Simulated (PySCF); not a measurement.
Bonds: Si1-C2, Si1-C3, Si1-C4, Si1-S5, S5-Si6. C2 carries H7, H8, H9; C3 carries H10, H11, H12; C4 carries H13, H14, H15; Si6 carries H16, H17, H18.

PySCF 2.14.0 with density-fitted response routines calculation with NMR shieldings at KT2/pcSseg-1/GIAO and PBE0-D3(BJ)/def2-SVP structure; isolated molecule, relativity neglected, one averaged value for each set of equivalent atoms, single conformer.

δ = σ(ref) − σ, references computed at the same level: $^{13}$C and $^{1}$H and $^{29}$Si against TMS; $^{33}$S against CS2.

| atoms | nucleus | count | δ (ppm) |
| --- | --- | --- | --- |
| H16/H17/H18 | $^{1}$H | 3 | 4.70 |
| Si1 | $^{29}$Si | 1 | 24.3 |
| C2/C3/C4 | $^{13}$C | 3 | ? |
| Si6 | $^{29}$Si | 1 | ? |
| H7/H8/H9/H10/H11/H12/H13/H14/H15 | $^{1}$H | 9 | 0.31 |
| S5 | $^{33}$S | 1 | -258 |

Task: Fill in the missing shifts.

Result: 
- C2/C3/C4: 2.5 ppm, carbon bonded to Si, 3 H
- Si6: -58.2 ppm, silicon bonded to S, 3 H

Shifts are as computed. Against solution values, carbons near 30 ppm lie about +2 ppm off and those near 130 ppm about -5 ppm. Of 1211 compounds with measured shifts, 218 miss one by over three times the rms of a fit or turn the order of signals round; such compounds aren't used in these exercises.

The KT2/pcSseg-1 NMR shielding run behind this (18 atoms in its input) took 33 s (wall time) on one thread of Arm Neoverse V1, with a peak memory of 0.89 GiB. The host was shared, so the time is rough.
